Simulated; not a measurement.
Values are calculated unless marked as measured or tabulated.
All-electron atom: Zr3+ in [Kr] 4d1 (the NIST ground configuration). Code: a radial shooting solver on a logarithmic mesh with Libxc functionals. Model: scalar-relativistic Kohn-Sham, SCAN, spin-unpolarised, spherical densities, finite nucleus; meta-GGA in the generalised Kohn-Sham scheme; Fermi nuclear charge, rms radius 4.2694 fm.

Unscreened Slater integrals over Kohn-Sham orbitals (hartree).

| integral | value |
|---|---|
| F0(4d,4d) | 0.49674 |
| F2(4d,4d) | 0.25216 |
| F4(4d,4d) | 0.16529 |
| F0(4d,4p) | 0.56414 |
| F2(4d,4p) | 0.27563 |
| G1(4d,4p) | 0.34007 |
| G3(4d,4p) | 0.20765 |
| F0(4d,4s) | 0.58303 |
| G2(4d,4s) | 0.24044 |
| F0(4d,3d) | 0.67017 |
| F2(4d,3d) | 0.11487 |
| F4(4d,3d) | 0.048689 |
| G0(4d,3d) | 0.037850 |
| G2(4d,3d) | 0.041616 |
| G4(4d,3d) | 0.031057 |
| F0(4p,4p) | 0.67137 |
| F2(4p,4p) | 0.35509 |
| F0(4p,4s) | 0.70521 |
| G1(4p,4s) | 0.47912 |
| F0(4p,3d) | 0.86832 |
| F2(4p,3d) | 0.19643 |
| G1(4p,3d) | 0.063304 |
| G3(4p,3d) | 0.060583 |
| F0(4s,4s) | 0.74566 |
| F0(4s,3d) | 0.94876 |
| G2(4s,3d) | 0.077739 |
| F0(3d,3d) | 2.0171 |
| F2(3d,3d) | 0.98777 |
| F4(3d,3d) | 0.62630 |

Derived for the open shells (J is the average intra-shell exchange parameter used in DFT+U). 4d: Racah B = F2/49 - 5 F4/441 = 0.003272 hartree, C = 35 F4/441 = 0.01312 hartree, C/B = 4.01, F4/F2 = 0.655, J = (F2 + F4)/14 = 0.02982 hartree.

The calculation behind this needed 0.12 s of wall time on one thread (processor not recorded).
